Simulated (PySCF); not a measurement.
BClH2O2, SMILES OB(O)Cl. Atoms are numbered in the order given.

```xyz
6

B     -0.0051    -0.4485     0.0000
Cl    -0.0499     1.3324     0.0000
O     -1.1809    -1.1109     0.0000
H     -1.0444    -2.0681     0.0000
O      1.1777    -1.1155     0.0000
H      1.9437    -0.5290     0.0000
```
Charge 0, spin multiplicity 1.

Geometry: r2SCAN-D4/def2-SVP. Other conformers were not sampled.

Calculation: PBE0/def2-TZVPD run with PySCF.

Mulliken values depend strongly on the basis, most of all with diffuse functions as here. ESP charges are fitted to the potential on shells at 1.4 to 2.0 van der Waals radii. Atomic charges (e):

| atom | meta-Löwdin | ESP fit | IAO | Mulliken |
|---|---|---|---|---|
| B1 | 0.45 | 0.49 | … | 0.48 |
| Cl2 | -0.14 | -0.17 | … | -0.30 |
| O3 | -0.51 | -0.57 | … | -0.37 |
| H4 | 0.36 | 0.44 | … | 0.31 |
| O5 | -0.53 | -0.57 | … | -0.42 |
| H6 | 0.37 | 0.39 | … | 0.30 |

### Question
Some entries are withheld; supply them. (The exact figures need the calculation; the answer reports its results.)

### Answer

- B1, IAO: 0.49
- Cl2, IAO: -0.14
- O3, IAO: -0.56
- H4, IAO: 0.39
- O5, IAO: -0.57
- H6, IAO: 0.39
